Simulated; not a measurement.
Calculated with an electronic-structure code (gas phase, PBE0-D4/def2-TZVP geometries, no zero-point term in ΔE). CBS: MP2 limit from def2 TZ/QZ plus the TZ coupled-cluster correction, frozen cores. Functionals use def2-TZVPP. B3LYP here is the variant with VWN-RPA as its local correlation; programs differ in this. Elements past krypton have def2 core potentials. For Ga, Sn outer-core shells are correlated without core-valence functions, which leaves a few kJ/mol of doubt a bond. Scalar relativity is left out up to krypton. Each species was taken in one conformer, which may not be the lowest.

Consider the substitution at a C–Ga bond: `[CH3][GaH][SnH3]` + `S[SiH2]BCl` → `CS[SiH2]BCl` + `[GaH2][SnH3]`.

(1) Is it downhill or uphill in electronic energy at CCSD(T)/CBS, and by how much? (Best estimate.)

(2) What do these levels give: B3LYP-D4, ωB97M-V, PBE, PBE0, SCS-MP2/def2-TZVPP, CCSD/def2-TZVPP? (Best estimate.)

Largest T1 diagnostic among the species: 0.014.

Answers

(1) The calculation gave: Uphill: ΔE = +52.6 kJ/mol.

(2) Computed: B3LYP-D4 47.0, ωB97M-V 46.7, PBE 50.3, PBE0 49.1, SCS-MP2/def2-TZVPP 51.9, CCSD/def2-TZVPP 52.7 kJ/mol.

The D4 term adds −4.0 kJ/mol with B3LYP and −2.2 kJ/mol with PBE0; it sums over pairs of atoms, weighted by their polarisabilities, and B3LYP, whose exchange is more repulsive, gets the larger term. In def2-TZVPP, CCSD(T) changes the Hartree–Fock value by +7.3 kJ/mol (the triples alone add −0.2 kJ/mol) and MP2 changes it by +9.8 kJ/mol.

Wall times of runs on species here (7 to 11 atoms): PBE0-D4/def2-TZVPP single point (4 runs), 1.6 to 4.1 s each; B97M-V/def2-TZVPP single point (3 runs), 3.7 to 7.5 s each; PBE0-D4/def2-TZVP relaxation (4 runs), 14 s to 2.2 min each; PBE0-D4/def2-TZVP vibrational analysis (3 runs), 64 to 93 s each. They ran on 2 to 4 threads of various AMD EPYC, Arm Neoverse and Intel Xeon processors. The hosts were shared with other jobs. The program was a development build.
